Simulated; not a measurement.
Results at the PBE0-D4/def2-TZVP geometry: size of the dipole moment (PBE/def2-TZVPP) 1.29 D; HOMO–LUMO gap (PBE/def2-TZVPP) 3.41 eV; HOMO energy (PBE0/def2-TZVPP) -6.01 eV.

Each molecule was computed in one conformer, which needn't be the lowest.

Q: Which molecule gave them?
A. `BN(C)B(C)F`
B. `NC(=O)[SiH2]F`
C. `B1C[SiH2][SiH2]O1`
D. `N[CH]([SiH3])[ZnH]`

A: D. The others give `NC(=O)[SiH2]F`: 2.53, 4.39, -7.35; `B1C[SiH2][SiH2]O1`: 1.10, 5.31, -7.75; `BN(C)B(C)F`: 0.41, 5.51, -8.51.

Wall-clock times of runs on species here: PBE0-D4/def2-TZVP vibrational analysis (2 runs), 3.2 to 4.3 min each. They ran on 2 to 4 threads of Arm Neoverse V1. Shared hosts; development build.
